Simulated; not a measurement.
Input (PBE0/def2-SVP):

Input:
```yaml
crystal:
  periodic: [false, false, false]
  atoms:
    - {symbol: Ge, position_ang: [0.06687803, -0.59132990, -0.00140343]}
    - {symbol: O, position_ang: [1.70323732, -0.62966900, -0.36875830]}
    - {symbol: Cl, position_ang: [-0.84841036, 1.54454633, 0.15527826]}
    - {symbol: H, position_ang: [-0.94737056, -1.17697927, -1.04822927]}
    - {symbol: H, position_ang: [-0.39564896, -1.12039959, 1.40347513]}
basis:
  gaussian:
    orbitals: def2-SVP
hamiltonian:
  xc: {name: PBE0}
total_charge: -1
```

End of the output:

```
WARN dft: RAYON_NUM_THREADS=1 ignored (pool sized by the plan → 1); use --threads N
Functional definition: PBE0
integrals: 0.02 GiB planned
702 factors; integrals over basis functions are off by at most 1.2e-3 eV
mean field: 0.25 GiB planned
mean field evaluation 1: about -71094.0278 eV, gradient 3.5e1 eV
mean field evaluation 2: about -71076.3749 eV, gradient 1.0e2 eV
mean field evaluation 4: about -71096.3467 eV, gradient 3.4e0 eV
mean field evaluation 8: about -71096.3901 eV, gradient 1.5e-1 eV
mean field evaluation 16: about -71096.3902 eV, gradient 5.2e-5 eV
mean field -71096.39020504 eV, -2612.7441491712 hartree, gradient 5.2e-5 eV, S^2 0.000000; 0 other end points of the search recorded, 0 dependent functions left out
reference -71096.39022722 eV, -2612.7441499863 hartree; 30, 30 occupied and 44, 44 virtual orbitals, 702 factors
Total energy: -71096.39022722 eV, -2612.7441499863 hartree
```
